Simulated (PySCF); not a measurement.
Identify the unknown among the candidates.

* Triplet: lowest triplet excitation (Tamm–Dancoff): 3.84 eV [TDA CAM-B3LYP/def2-SVPD]
* Polarisability: 77.6 au [CAM-B3LYP/def2-SVPD]
* Dipole: 4.27 D [CAM-B3LYP/def2-SVPD]
* UV, first state: lowest singlet excitation: 4.77 eV (260 nm, f = 0.000) [TDDFT CAM-B3LYP/def2-SVPD]
* Rotational structure: rotational constants A, B, C: 6.366, 0.798, 0.772 GHz [GFN2-xTB]
* UV, strongest line: among the 8 lowest singlet transitions: S3 at 6.31 eV (196 nm, f = 0.280) [TDDFT CAM-B3LYP/def2-SVPD]

Gas-phase values; electronic properties from PySCF, density fitting. Levels stand in brackets. One conformer (not necessarily the lowest) at the GFN2-xTB geometry, without solvent, vibrations or thermal averaging.

**Question.** Which candidate is it?
A. `C=CC(=O)NC`
B. `O=CC[C@@H](Cl)CCl`
C. `NC(=O)/C=C/CCl`
D. `C=N/C(=C\Cl)OC`

**Answer.** C. It is `NC(=O)/C=C/CCl`. Numbering: `[NH2:1][C:2](=[O:3])/[CH:4]=[CH:5]/[CH2:6][Cl:7]`. Its formula, C4H6ClNO, gives 2 degrees of unsaturation: 0 rings and 2 π bonds in the structure found. S1 is mainly HOMO→LUMO (weight 0.89); the largest Löwdin shares of the orbital it empties are 0.69 on the amide oxygen, 0.10 on the amide carbonyl carbon, 0.09 on an alkene CH carbon and 0.06 on the amide nitrogen, of the orbital it fills 0.24 on an alkene CH carbon, 0.21 on an alkene CH carbon, 0.13 on the amide carbonyl carbon and 0.12 on the alkyl chlorine. The optimised geometry has point group C1 and is an asymmetric top.

The others, at the same levels:
- `C=N/C(=C\Cl)OC` fails: its computed lowest singlet excitation is 3.86 eV (321 nm, f = 0.071) (against 4.77 eV), lowest triplet excitation (Tamm–Dancoff) is 2.71 eV (against 3.84 eV) and strongest line among the 8 lowest singlet transitions is S8 at 7.03 eV (176 nm, f = 0.151) (against S3 at 6.31 eV).
- `O=CC[C@@H](Cl)CCl` fails: its computed lowest singlet excitation is 4.38 eV (283 nm, f = 0.000) (against 4.77 eV), strongest line among the 8 lowest singlet transitions is S7 at 7.53 eV (165 nm, f = 0.006) (against S3 at 6.31 eV) and rotational constant A is 2.139 GHz (against 6.366 GHz).
- `C=CC(=O)NC` fails: its computed lowest singlet excitation is 4.95 eV (250 nm, f = 0.000) (against 4.77 eV), strongest line among the 8 lowest singlet transitions is S3 at 6.66 eV (186 nm, f = 0.459) (against S3 at 6.31 eV) and static isotropic polarisability is 62.1 au (against 77.6 au).

Each candidate is one conformer, not necessarily the lowest. The conformers computed, where there is a choice (atom-mapped SMILES and torsion angles):
- `[NH2:1][C:2](=[O:3])/[CH:4]=[CH:5]/[CH2:6][Cl:7]`: N1–C2–C4–C5 -175°, C4–C5–C6–Cl7 -112°, H–N1–C2–O3 -177°, H–N1–C2–O3 -3°
- `[CH2:1]=[N:2]/[C:3](=[CH:4]\[Cl:5])[O:6][CH3:7]`: C1–N2–C3–C4 45°, N2–C3–O6–C7 5°
- `[O:1]=[CH:2][CH2:3][C@@H:4]([Cl:5])[CH2:6][Cl:7]`: O1–C2–C3–C4 4°, C2–C3–C4–Cl5 170°, C3–C4–C6–Cl7 178°
- `[CH2:1]=[CH:2][C:3](=[O:4])[NH:5][CH3:6]`: C1–C2–C3–O4 0°, C2–C3–N5–C6 180°

Timing: 4 timed runs behind this (TDDFT CAM-B3LYP/def2-SVPD; inputs of 13 atoms) took 19 to 91 s of wall time each, on one thread of AMD EPYC (where recorded). Some hosts were shared, so the times are rough.
